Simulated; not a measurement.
Reactions of `BC1CO1`.

Isolated molecules relaxed with PBE0-D4/def2-TZVP; ΔE leaves out vibrations. CCSD(T)/CBS adds triple-zeta CCSD(T) − MP2 to the extrapolated MP2 energy (def2 sets, frozen cores). This one scheme is used for every species, atoms too. Functionals use def2-TZVPP. B3LYP here is the variant with VWN-RPA as its local correlation; programs differ in this. Open shells (•) are unrestricted, without spin–orbit coupling. Spin–orbit coupling would lower the free atoms: a little for B, C, O. Elements past krypton have def2 core potentials. For Ga, Ge, I, Se outer-core shells are correlated without core-valence functions, so the limit isn't a true one: a few kJ/mol of doubt a bond, and 10 to 20 or more in all where bonds break to atoms. Scalar relativity is left out up to krypton. Each species was taken in one conformer, which may not be the lowest. Close contacts that the SMILES don't draw, and that count in the energies: H···Al 1.92 Å in `B[S][Al]([F])[F]`.

```
                                                    reaction  B3LYP-D4 (kJ/mol)  r2SCAN-D4 (kJ/mol)  CCSD(T)/CBS(def2) (kJ/mol)
                         `BC1CO1` + `CBS` → `BSBC` + `C1CO1`                -56                 -56                         -60
 `BC1CO1` + `[CH3][GeH2][Cl]` → `B[CH2][GeH2][Cl]` + `C1CO1`                 -2                  -1                          -5
`BC1CO1` + `[F][Al]([F])[SH]` → `B[S][Al]([F])[F]` + `C1CO1`                -73                 -88                         -84
            `BC1CO1` + `CC(O)[SeH]` → `B[Se]C(C)O` + `C1CO1`                -97                -102                        -100
                            `BC1CO1` → B• + 2 C• + 5 H• + O•               3454                3474                        3435
                              `BC1CO1` + HI → `IC1CO1` + BH₃                 61                  66                          59
           `BC1CO1` + `CCN[SiH3]` → `BN([SiH3])CC` + `C1CO1`               -133                -129                        -134
            `BC1CO1` + `[OH][GaH2]` → `B[O][GaH2]` + `C1CO1`               -126                -119                        -120
                             `BC1CO1` + H₂S → `SC1CO1` + BH₃                 62                  66                          62
```

Largest T1 diagnostic: 0.016, for `B[O][GaH2]`.

Wall times of runs on species here (2 to 15 atoms): PBE0-D4/def2-TZVPP single point (19 runs), 0.25 to 10 s each; B3LYP-D4/def2-TZVPP single point (19 runs), 0.25 to 15 s each; r2SCAN-D4/def2-TZVPP single point (19 runs), 0.45 to 14 s each; PBE0-D4/def2-TZVP relaxation (19 runs), 0.6 s to 4 min each; CCSD(T)/def2-TZVPP single point (19 runs), 0.3 s to 24 min each; PBE0-D4/def2-TZVP vibrational analysis (17 runs), 2.9 s to 11 min each. They ran on 2 to 4 threads of various AMD EPYC, Arm Neoverse and Intel Xeon processors (where recorded). Some hosts were shared with other jobs. The program was a development build.
